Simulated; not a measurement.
Input: A basis named .json is the Basis Set Exchange file of that set.

Input:
```yaml
crystal:
  periodic: [false, false, false]
  atoms:
    - {symbol: Hg, position_ang: [0.00000000, 0.00000000, 0.00000000]}
    - {symbol: Br, position_ang: [0.00000000, 0.00000000, 2.42485796]}
    - {symbol: Br, position_ang: [-0.00000000, -0.00000000, -2.42485796]}
basis:
  gaussian:
    orbitals: def2-TZVPPD.json
hamiltonian:
  xc: hf
total_charge: -1
magnetization: {spin_polarized: true, initial_magnetization: 1}
```

Task: Predict the final energy.

Result: -5297.44965 Eh (HF/def2-TZVPPD). The basis has 176 functions.
